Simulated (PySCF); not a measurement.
# Ionisation energy of Ds⁸⁴⁺ by level of theory

Ds⁸⁴⁺ [Ar] 3d8 (3F) → Ds⁸⁵⁺ [Ar] 3d7 (4F), as a difference of total energies. Computed with PySCF 2.14 in an uncontracted even-tempered set (16 s from 32 bohr⁻², ratio 2.5; 13 p from 42 bohr⁻², ratio 2.5; 7 d from 42 bohr⁻², ratio 2.5; 4 f from 160 bohr⁻², ratio 2.7; 3 g from 240 bohr⁻², ratio 2.7), with scalar relativity by spin-free X2C-1e. Correlated levels: outer shells: [Ne] frozen; virtual orbitals above 40 to 60 times the deepest correlated orbital energy dropped. The calculations carry no spin-orbit coupling.

| method | ionisation energy (eV) |
| --- | --- |
| UHF | 12333.2 |
| LDA | 12330.4 |
| PBE | 12331.3 |
| PBE0 | 12332.4 |
| r2SCAN | 12335.2 |
| r2SCANh | 12335.2 |
| BP86 | 12332.4 |
| MP2 (outer shells) | 12334.8 |
| SCS-MP2 (outer shells) | 12334.7 |

Spin-orbit coupling is strong in these open shells (close to jj coupling). The scalar numbers leave it out and a first-order estimate fails, so it can dominate the gap to the real levels.

Breit and QED terms and the two-electron picture change are absent.

For comparison: 12140 ± 200 eV (theoretical estimate listed by NIST; NIST Atomic Spectra Database, ionization energies).
